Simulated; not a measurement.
Molecule: methanedithione, CS2, charge 0, multiplicity 1. 
Geometry from a B3LYP-D3(BJ)/def2-TZVP optimisation:
```
C
S 1 1.5527
S 1 1.5527 2 180.00
```

Basis-set convergence of Hartree-Fock and CCSD correlation energies (hartree) with the program. Frozen core in correlated methods unless marked; unrestricted references for open shells; no spin-orbit coupling. No relativistic terms.

```tsv
basis	functions	E(HF)	E(corr, CCSD)
aug-cc-pV(D+d)Z	87	-832.94039	-0.42770
aug-cc-pV(T+d)Z	156	___	___
```

**Question.** What belongs in the gaps?

**Answer.** 
- aug-cc-pV(T+d)Z, E(HF): -832.97237
- aug-cc-pV(T+d)Z, E(corr, CCSD): -0.51434
